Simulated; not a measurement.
The astatine ion At2+, 83 electrons, occupied as [Xe] 4f14 5d9 6s2 6p3 6d1 (not the ground configuration).

All-electron calculation, non-relativistic Kohn-Sham, PW91, spin-unpolarised, spherical densities, point nucleus; relativity is left out, which matters for an element this heavy. Program: a radial shooting solver on a logarithmic mesh with Libxc functionals.

Energy parts (eV):
part                       energy
total                  -578769.25
kinetic                 578639.35
electron-nucleus      -1373598.76
Hartree                 226659.72
exchange-correlation    -10469.56

Orbitals (lengths in bohr, moments of r in powers of bohr):
orbital  occ.  eigenvalue (eV)      <r>      <r^2>
1s          2        -85191.09  0.01780  0.0004233
2s          2        -14509.30  0.07474   0.006544
2p          6        -13994.94  0.06309   0.004816
3s          2        -3542.309   0.1874    0.03998
3p          6        -3295.344   0.1781    0.03664
3d         10        -2834.016   0.1549    0.02797
4s          2        -841.3298   0.4065     0.1859
4p          6        -731.1487   0.4080     0.1886
4d         10        -526.9777   0.4092     0.1926
4f         14        -248.0603   0.4092     0.1978
5s          2        -176.1325   0.8761     0.8573
5p          6        -136.9816   0.9272     0.9649
5d          9         -71.1361    1.083      1.337
6s          2         -35.8421    2.028      4.584
6p          3         -25.9400    2.304      5.941
6d          1         -12.5000    3.271      12.13

The highest occupied level is 6d at -12.500 eV. Summed over all electrons, <r^2> = 65.49 bohr^2, which gives a Langevin (diamagnetic) susceptibility term of -51.9 x 10^-6 cm^3/mol.

Time and hardware: the run behind this took 0.14 s (wall time) on one thread (processor not recorded).
